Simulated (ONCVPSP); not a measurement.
**Building the ONCV potential for antimony (PBEsol, fully relativistic).**

The input file (ONCVPSP 4.0.1):

```
# ATOM AND REFERENCE CONFIGURATION
# atsym  z   nc   nv     iexc    psfile
  Sb 51.00    8    3  -116133      upf
#
#   n    l    f
    1    0    2.00
    2    0    2.00
    2    1    6.00
    3    0    2.00
    3    1    6.00
    3    2   10.00
    4    0    2.00
    4    1    6.00
    4    2   10.00
    5    0    2.00
    5    1    2.00
#
# PSEUDOPOTENTIAL AND OPTIMIZATION
# lmax
    2
#
#   l,   rc,      ep,       ncon, nbas, qcut
    0    2.05    0.00    3    6    3.20
    1    2.20    0.00    4    6    3.90
    2    1.35    0.00    4    8   11.70
#
# LOCAL POTENTIAL
# lloc, lpopt,  rc(5),   dvloc0
    4    5    1.00    0.00
#
# VANDERBILT-KLEINMAN-BYLANDER PROJECTORs
# l, nproj, debl
    0    2    1.10
    1    2    3.70
    2    1    3.70
#
# MODEL CORE CHARGE
# icmod, fcfact, rcfact
    0    0.00    0.00
#
# LOG DERIVATIVE ANALYSIS
# epsh1, epsh2, depsh
   -3.00    5.00    0.02
#
# OUTPUT GRID
# rlmax, drl
    6.00    0.01
#
# TEST CONFIGURATIONS
# ncnf
    4
# nvcnf
#   n    l    f
    3
    4    2   10.00
    5    0    2.00
    5    1    3.00
#
    3
    4    2   10.00
    5    0    2.00
    5    1    1.00
#
    3
    4    2   10.00
    5    0    2.00
    5    1    0.00
#
    3
    4    2   10.00
    5    0    2.00
    5    1    2.50
#
```

Command:

```bash
oncvpspr.x < Sb.dat > Sb.out
```

Output (shortened: citation, most of the input echo, consistency checks and plot data are left out):

```
ONCVPSP  (Optimized Norm-Conservinng Vanderbilt PSeudopotential)
relativistic version 4.0.1

test_data: must have ncon+3 <= nbas <= ncon+5, l=   1
 for nproj=2
ERROR: test_data found   1 ERROR; stopping
```

The run stopped because the input breaks a rule of the program on the basis size: nbas must lie between ncon + 3 and ncon + 5.

The run took about 0.02 s on one core of a shared server CPU.
